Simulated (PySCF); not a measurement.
Level of theory: PySCF with ωB97X-D3(BJ)/def2-TZVP // PBE0-D3(BJ)/def2-TZVP. Isolated molecules, 0 K electronic values unless said otherwise. One relaxed conformer stands for a flexible species; it need not be the lowest. Delta-SCF ions had no search for a lower state. 

Reference species (SMILES): `SCSSS` (neutral, multiplicity 1).

S1 oscillator strength: 0.002
vertical ionisation energy (Delta-SCF): 9.20 eV

Changed species: `SSCSS`.

Problem. Predict the effect on the S1 oscillator strength and vertical ionisation energy (Delta-SCF).

Solution. the S1 oscillator strength hardly moves; the vertical ionisation energy (Delta-SCF) rises by 0.18 eV, to 9.38 eV.
